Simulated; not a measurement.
Values are calculated unless marked as measured or tabulated.
Species: the bromine ion Br5+. Configuration: [Ar] 3d10 4s2. Code: a radial shooting solver on a logarithmic mesh with Libxc functionals. Model: scalar-relativistic Kohn-Sham, LDA (Slater exchange, VWN5 correlation), spin-unpolarised, spherical densities, finite nucleus; Fermi nuclear charge, rms radius 4.1629 fm.

Normalised radial functions P(r) = r R(r), r in bohr:

r	4s	4p	4d
0.003672	0.0709	0.0027	0.0000
0.004819	0.0884	0.0044	0.0000
0.006275	0.1079	0.0072	0.0001
0.008171	0.1295	0.0115	0.0001
0.01073	0.1523	0.0187	0.0003
0.01397	0.1721	0.0295	0.0006
0.01833	0.1852	0.0464	0.0013
0.02387	0.1841	0.0706	0.0026
0.03133	0.1594	0.1055	0.0055
0.0408	0.1040	0.1497	0.0108
0.05355	0.0096	0.2031	0.0212
0.06973	-0.1112	0.2534	0.0394
0.09153	-0.2379	0.2840	0.0711
0.1192	-0.3126	0.2655	0.1192
0.1564	-0.2762	0.1671	0.1887
0.2037	-0.0949	-0.0134	0.2702
0.2652	0.1905	-0.2404	0.3470
0.3482	0.4491	-0.4254	0.3873
0.4533	0.4832	-0.4397	0.3504
0.595	0.1969	-0.2154	0.2072
0.7748	-0.2995	0.1869	-0.0320
1.017	-0.7780	0.6271	-0.3423
1.324	-0.9607	0.8791	-0.6243
1.738	-0.7868	0.8312	-0.7754
2.263	-0.4377	0.5484	-0.7018
2.971	-0.1498	0.2337	-0.4468
3.869	-0.0303	0.0618	-0.1920
5.078	-0.0028	0.0082	-0.0478
6.612	-0.0001	0.0005	-0.0065

4s: eigenvalue -81.543 eV, 3 radial nodes at r = 0.0548, 0.224, 0.666 bohr, <r> = 1.46 bohr, 90 % of the charge inside 2.11 bohr. 4p (empty): eigenvalue -65.780 eV, 2 radial nodes at r = 0.200, 0.692 bohr, <r> = 1.62 bohr, 90 % of the charge inside 2.35 bohr. 4d (empty): eigenvalue -42.891 eV, 1 radial node at r = 0.751 bohr, <r> = 2.03 bohr, 90 % of the charge inside 3.00 bohr.

The calculation behind this needed 2.1 s of wall time on one thread (processor not recorded).
